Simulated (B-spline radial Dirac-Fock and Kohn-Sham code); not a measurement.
## K-line shifts caused by a second vacancy in Pu³⁺

System: the Pu³⁺ ion, [Rn] 5f5.

Input file task.json (cfg lists n, l and occupation; rrms is the nuclear radius in fm):

```json
{"items": [{
  "Z": 94,
  "q": 3,
  "cfg": [[1, 0, 2], [2, 0, 2], [2, 1, 6], [3, 0, 2], [3, 1, 6], [3, 2, 10], [4, 0, 2], [4, 1, 6], [4, 2, 10], [4, 3, 14], [5, 0, 2], [5, 1, 6], [5, 2, 10], [5, 3, 5], [6, 0, 2], [6, 1, 6]],
  "A": 244,
  "rrms": 5.8948,
  "do": ["binding", "quiet", "double"]
}]}
```

Command: `python xray_run.py task.json out`

Method: Dirac-Fock ΔSCF + Breit + QED. Computed with a radial finite-basis atomic code. Each two-hole energy is an average over J within one jj subconfiguration, not an observable level; in light atoms, where LS coupling holds, the j-resolved values are not observed lines, and for a K spectator the Kα1 hypersatellite is nearly forbidden. Electron correlation is not included.

Lines without a spectator: Kα2 (K-L2) 99514.5 eV, Kα1 (K-L3) 103724.9 eV, Kβ3 (K-M2) 116223.1 eV, Kβ1 (K-M3) 117207.1 eV. Shifts in eV with one spectator hole (a dash: not computed, or left out as unreliable):

| spectator hole | Kα2 | Kα1 | Kβ3 | Kβ1 |
| --- | --- | --- | --- | --- |
| K (1s) | +1457.1 | +1649.5 | +1912.1 | +1958.5 |
| L2 (2p1/2) | +208.4 | +305.7 | – | +520.9 |
| L3 (2p3/2) | +113.3 | +140.9 | +315.7 | – |
| M2 (3p1/2) | – | +53.1 | +88.8 | +106.7 |
| M3 (3p3/2) | +19.47 | – | +60.3 | +64.0 |
| M4 (3d3/2) | +5.45 | +3.26 | – | – |
| M5 (3d5/2) | -1.02 | +4.94 | – | – |
